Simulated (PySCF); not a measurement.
Choosing a molecule for a target property.

Species are written as SMILES; each is one conformer at its optimised geometry, gas phase, non-relativistic unless stated. Electronic properties by PySCF.

The conformers computed, where there is a choice (atom-mapped SMILES and torsion angles):
- `[CH:1]#[C:2][CH2:3][C:4](=[CH2:5])[SiH2:6][CH:7]=[C:8]([F:9])[F:10]`: C2–C3–C4–C5 113°, C3–C4–Si6–C7 -171°, C4–Si6–C7–C8 -115°
- `[CH3:1][SiH2:2][CH2:3][C:4]([CH3:5])([CH3:6])[F:7]`: C1–Si2–C3–C4 162°, Si2–C3–C4–C5 61°
- `[CH3:1][CH:2]([CH3:3])[C@H:4]([F:5])[CH2:6][SiH3:7]`: C1–C2–C4–F5 179°, C2–C4–C6–Si7 57°
- `[CH3:1][C:2]#[C:3][Si@H:4]([F:5])[C:6]([CH3:7])([CH3:8])[CH2:9][SH:10]`: C3–Si4–C6–C7 75°, Si4–C6–C9–S10 -53°, H–S10–C9–C6 81°
- `[CH:1]#[C:2][C:3]#[C:4][C@@H:5]1[SiH2:6][C@H:7]1[SiH2:8][Cl:9]`: Si6–C7–Si8–Cl9 -86°
- `[CH3:1][CH2:2][CH2:3][Si@H:4]([F:5])[CH2:6][CH3:7]`: C1–C2–C3–Si4 178°, C2–C3–Si4–F5 -59°, C3–Si4–C6–C7 -68°

Question: Wanted: dipole moment below 1.9 D (PBE0/pcSseg-1) and HOMO energy below -8 eV (PBE0/pcSseg-1), at GFN2-xTB geometries. Which candidate meets both?
A. `CC(C)[C@H](F)C[SiH3]`
B. `C#CCC(=C)[SiH2]C=C(F)F`
C. `C[SiH2]CC(C)(C)F`
D. `CC#C[Si@H](F)C(C)(C)CS`

Answer: A. Computed values:
```csv
species,dipole moment,HOMO energy
C#CCC(=C)[SiH2]C=C(F)F,1.58 D,-7.74 eV
CC(C)[C@H](F)C[SiH3],1.78 D,-8.50 eV
C[SiH2]CC(C)(C)F,1.95 D,-8.38 eV
CC#C[Si@H](F)C(C)(C)CS,2.83 D,-6.90 eV
```

Question: Wanted: HOMO–LUMO gap between 6 eV and 7 eV (PBE0/pcSseg-1) and smallest rotational constant below 1 GHz (GFN2-xTB), at GFN2-xTB geometries. Which candidate meets both?
A. `C#CC#C[C@@H]1[SiH2][C@H]1[SiH2]Cl`
B. `C[SiH2]CC(C)(C)F`
C. `C(C[Si@H](F)CC)C`
D. `C(C(=C)[SiH2]C=C(F)F)C#C`
E. `C([Si@@H](F)C#CC)(CS)(C)C`

Answer: E. Computed values:
| species | HOMO–LUMO gap | smallest rotational constant |
| --- | --- | --- |
| C#CC#C[C@@H]1[SiH2][C@H]1[SiH2]Cl | 5.71 eV | 0.334 GHz |
| C([Si@@H](F)C#CC)(CS)(C)C | 6.55 eV | 0.532 GHz |
| C(C(=C)[SiH2]C=C(F)F)C#C | 7.26 eV | 0.463 GHz |
| C(C[Si@H](F)CC)C | 8.97 eV | 0.843 GHz |
| C[SiH2]CC(C)(C)F | 9.45 eV | 1.049 GHz |

Cost: 6 timed runs behind this (PBE0/pcSseg-1 NMR shielding; inputs of 16 to 23 atoms) took 34 s to 2.5 min of wall time each (median 72 s), on one thread of Arm Neoverse N1 or Arm Neoverse V1. The hosts were shared with other jobs.
